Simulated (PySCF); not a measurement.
B(Me)(OMe)(SMe) (C3H9BOS), SMILES COB(SC)C. Atoms are numbered in the order given.

```xyz
15

B      0.0777     0.5094     0.1884
C      0.3738     1.9148     0.8327
H      0.9787     1.8491     1.7476
H     -0.5675     2.4331     1.0840
H      0.9071     2.5655     0.1186
O     -0.6491     0.3381    -0.9478
C     -1.2065     1.4138    -1.6552
H     -0.4327     2.1140    -2.0127
H     -1.7398     1.0128    -2.5288
H     -1.9257     1.9802    -1.0398
S      0.7303    -0.9761     0.9848
C      0.1378    -2.3031    -0.1010
H     -0.9594    -2.3180    -0.1340
H      0.5041    -3.2527     0.3103
H      0.5236    -2.1728    -1.1204
```

Coordinates come from a PBE0-D3(BJ)/def2-SVP optimisation. One conformer was computed; it need not be the lowest.

Calculation: M06-2X/def2-TZVP in PySCF.

ESP charges are fitted to the potential on shells at 1.4 to 2.0 van der Waals radii. Atomic charges (e):

```tsv
atom	IAO	meta-Löwdin	Mulliken	ESP fit	Löwdin
B1	0.27	0.23	0.26	0.65	-1.03
C2	-0.59	-0.47	-0.51	-1.05	-0.29
H3	0.16	0.13	0.15	0.27	0.15
H4	0.15	0.12	0.15	0.25	0.15
H5	0.15	0.12	0.15	0.25	0.15
O6	-0.41	-0.39	-0.29	?	0.33
C7	-0.18	-0.10	-0.27	?	-0.31
H8	0.13	0.10	0.14	0.16	0.11
H9	0.15	0.12	0.15	0.17	0.11
H10	0.13	0.10	0.14	0.16	0.11
S11	0.05	0.02	-0.13	?	0.66
C12	-0.50	-0.39	-0.41	-0.35	-0.49
H13	0.16	0.13	0.16	?	0.11
H14	0.16	0.13	0.16	?	0.11
H15	0.16	0.13	0.16	?	0.11
```

Question: Some entries are withheld; supply them. (An estimate is asked for; the answer gives what the named calculation found.)

Answer: 
- O6, ESP fit: -0.19
- C7, ESP fit: -0.44
- S11, ESP fit: -0.29
- H13, ESP fit: 0.11
- H14, ESP fit: 0.19
- H15, ESP fit: 0.11

Question: Give the Mayer and Wiberg (Löwdin basis) orders of the bonds. (Estimate from the structure and the level; the computed values follow.)

Answer: 
```csv
bond,Mayer,Wiberg
B1–C2,1.01,1.32
C2–H3,0.96,0.87
C2–H4,0.95,0.85
C2–H5,0.95,0.85
B1–O6,1.23,1.83
O6–C7,0.91,1.42
C7–H8,0.98,0.93
C7–H9,0.98,0.93
C7–H10,0.98,0.93
B1–S11,1.33,1.77
S11–C12,0.98,1.37
C12–H13,0.96,0.94
C12–H14,0.96,0.94
C12–H15,0.96,0.94
```
